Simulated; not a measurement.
Consider the cleavage of the B–Ge bond: `O=C[BH][GeH3]` + silanol → `O=CBO[SiH3]` + GeH₄.

Program: an electronic-structure code. Geometries: PBE0-D4/def2-TZVP. ΔE: electronic, gas phase. CCSD(T)/CBS adds triple-zeta CCSD(T) − MP2 to the extrapolated MP2 energy (def2 sets, frozen cores). Functionals use def2-TZVPP. HSE06 is defined as in plane-wave codes. For Ge outer-core shells are correlated without core-valence functions, which leaves a few kJ/mol of doubt a bond. Scalar relativity is left out up to krypton. Each species was taken in one conformer, which may not be the lowest.

`O=C[BH][GeH3]`:

```xyz
9

O     0.937    1.584    1.226
C     0.825    0.395    1.489
B     0.804   -0.181    0.066
Ge   -0.954   -0.301   -1.001
H     0.769    0.032    2.530
H     1.857   -0.420   -0.442
H    -0.829    0.366   -2.380
H    -1.263   -1.794   -1.234
H    -2.147    0.319   -0.255
```

`O[SiH3]`:

Z-matrix (Å, degrees):
```
Si
O 1 1.648
H 1 1.489 2 111.7
H 1 1.489 2 111.7 3 120.9
H 1 1.481 2 105.9 3 -119.6
H 2 0.957 1 117.9 3 -60.5
```

`O=CBO[SiH3]`:

```xyz
10

O    -1.083   -1.151   -0.678
C    -1.486   -0.018   -0.835
B    -0.602    1.205   -0.262
O     0.533    0.878    0.354
Si    1.304   -0.573    0.695
H    -2.450    0.139   -1.366
H    -0.925    2.354   -0.371
H     1.689   -1.275   -0.548
H     0.486   -1.409    1.602
H     2.534   -0.149    1.410
```

GeH₄:

Cartesian coordinates in Å:
```
Ge 0.000 0.000 0.000
H 0.759 0.566 1.207
H 0.645 0.511 -1.295
H -1.463 0.456 0.057
H 0.059 -1.533 0.031
```

| level | ΔE (kcal/mol) |
| --- | --- |
| r2SCAN0-D4 | -35.6 |
| ωB97X-V | -36.9 |
| PBE0 | -33.5 |
| HSE06 | -33.4 |

What does CCSD(T)/CBS give? (Best estimate.)

Computed: -35.6 kcal/mol. The listed levels differ from it by 0.0, -1.3, 2.1, 2.2 kcal/mol.

Largest T1 diagnostic among the species: 0.018.

From r2SCAN to r2SCAN0 (25 % exact exchange), in def2-TZVPP and without D4, ΔE moves by −2.0 kcal/mol. The D4 term adds −0.9 kcal/mol with B3LYP and −0.5 kcal/mol with PBE0; it sums over pairs of atoms, weighted by their polarisabilities, and B3LYP, whose exchange is more repulsive, gets the larger term. At CCSD(T), def2-SVP lies −8.8 kcal/mol from the extrapolated value and def2-TZVPP −0.8 kcal/mol.

B3LYP here is the variant with VWN-RPA as its local correlation; programs differ in this.

CCSD(T)/CBS has its own doubt, a few kJ/mol and more with outer-core shells, so smaller differences from it don't rank the levels.

Wall-clock times of runs on species here (5 to 10 atoms): PBE0-D4/def2-TZVPP single point (4 runs), 0.7 to 3.9 s each; CCSD(T)/def2-SVP single point (4 runs), 0.4 to 9.5 s each; r2SCAN0-D4/def2-TZVPP single point (4 runs), 1.4 to 7 s each; PBE0-D4/def2-TZVP relaxation (4 runs), 2.5 s to 1.8 min each; CCSD(T)/def2-TZVPP single point (4 runs), 2.8 s to 3 min each; PBE0-D4/def2-TZVP vibrational analysis (4 runs), 17 s to 3 min each. They ran on 2 to 4 threads of Arm Neoverse V1 (where recorded). Some hosts were shared, so the times are rough. The program was a development build.
